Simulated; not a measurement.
Cm, 96 electrons, occupied as [Rn] 5f7 6d1 7s1 7p1 (not the ground configuration).

Calculated with a radial shooting solver on a logarithmic mesh with Libxc functionals: scalar-relativistic Kohn-Sham, BLYP, spin-polarised, spherical densities, point nucleus; open shells are filled with parallel spins first (spin-orbit coupling, left out, can overturn this in heavy ions).

Energy parts (eV):
part                       energy
total                  -849734.41
kinetic                1020943.35
electron-nucleus      -2170482.90
Hartree                 313725.97
exchange-correlation    -13920.83

Orbitals (lengths in bohr, moments of r in powers of bohr; <r^-3> diverges for s and p1/2; r(90%) holds 90 % of the orbital's charge):
| orbital | occ. | eigenvalue (eV) | <1/r> | r(90%) | <r^-3> | <r^4> |
|---|---|---|---|---|---|---|
| 1s up | 1 | -128996.8 | 133.4 | 0.0238 | - | 1.547e-07 |
| 1s down | 1 | -128996.8 | 133.4 | 0.0238 | - | 1.547e-07 |
| 2s up | 1 | -24522.72 | 31.43 | 0.0840 | - | 0.00002074 |
| 2s down | 1 | -24522.68 | 31.43 | 0.0840 | - | 0.00002074 |
| 2p up | 3 | -20027.31 | 25.51 | 0.0830 | 57130 | 0.00001985 |
| 2p down | 3 | -20027.26 | 25.51 | 0.0830 | 57130 | 0.00001985 |
| 3s up | 1 | -6279.282 | 11.53 | 0.204 | - | 0.0007306 |
| 3s down | 1 | -6278.449 | 11.53 | 0.204 | - | 0.0007305 |
| 3p up | 3 | -5045.339 | 9.879 | 0.215 | 14090 | 0.0009045 |
| 3p down | 3 | -5044.462 | 9.880 | 0.215 | 14090 | 0.0009043 |
| 3d up | 5 | -4051.044 | 9.118 | 0.203 | 1502 | 0.0007024 |
| 3d down | 5 | -4050.349 | 9.119 | 0.203 | 1502 | 0.0007022 |
| 4s up | 1 | -1642.762 | 5.041 | 0.427 | - | 0.01444 |
| 4s down | 1 | -1642.204 | 5.040 | 0.427 | - | 0.01444 |
| 4p up | 3 | -1240.782 | 4.376 | 0.467 | 3791 | 0.02057 |
| 4p down | 3 | -1240.316 | 4.375 | 0.467 | 3790 | 0.02056 |
| 4d up | 5 | -862.7735 | 3.952 | 0.495 | 371.4 | 0.02552 |
| 4d down | 5 | -862.2550 | 3.951 | 0.495 | 371.3 | 0.02548 |
| 4f up | 7 | -471.0263 | 3.613 | 0.505 | 84.53 | 0.02745 |
| 4f down | 7 | -470.2124 | 3.613 | 0.504 | 84.52 | 0.02733 |
| 5s up | 1 | -376.0535 | 2.303 | 0.864 | - | 0.2469 |
| 5s down | 1 | -373.3997 | 2.312 | 0.862 | - | 0.2443 |
| 5p up | 3 | -249.4848 | 1.971 | 0.985 | 939.2 | 0.4136 |
| 5p down | 3 | -246.0623 | 1.979 | 0.982 | 948.8 | 0.4089 |
| 5d up | 5 | -123.3383 | 1.648 | 1.17 | 76.33 | 0.8153 |
| 5d down | 5 | -119.2734 | 1.655 | 1.17 | 77.24 | 0.8098 |
| 5f up | 7 | -9.2339 | 1.097 | 1.95 | 8.587 | 7.337 |
| 5f down | 0 | -5.2172 | 1.073 | 2.06 | 8.295 | 9.936 |
| 6s up | 1 | -58.5019 | 0.9899 | 1.90 | - | 5.758 |
| 6s down | 1 | -54.6693 | 0.9789 | 1.92 | - | 6.019 |
| 6p up | 3 | -28.0664 | 0.7747 | 2.42 | 151.3 | 14.98 |
| 6p down | 3 | -25.1197 | 0.7585 | 2.47 | 142.8 | 16.26 |
| 6d up | 1 | -3.4678 | 0.4386 | 4.68 | 4.626 | 215.4 |
| 7s up | 1 | -5.7492 | 0.3414 | 5.35 | - | 353.6 |
| 7p up | 1 | -1.8490 | 0.2279 | 8.15 | 10.29 | 1909 |

The highest occupied level is 7p up at -1.849 eV. The configuration is held as typed, so some empty levels lie below it. Spin moment in Bohr magnetons: 10. Summed over all electrons, <r^2> = 111.4 bohr^2, which gives a Langevin (diamagnetic) susceptibility term of -88.2 x 10^-6 cm^3/mol. The density falls to 0.001 e/bohr^3 at r = 5.35 bohr.

Timing: the calculation behind this took 0.52 s (wall time) on one thread (processor not recorded).
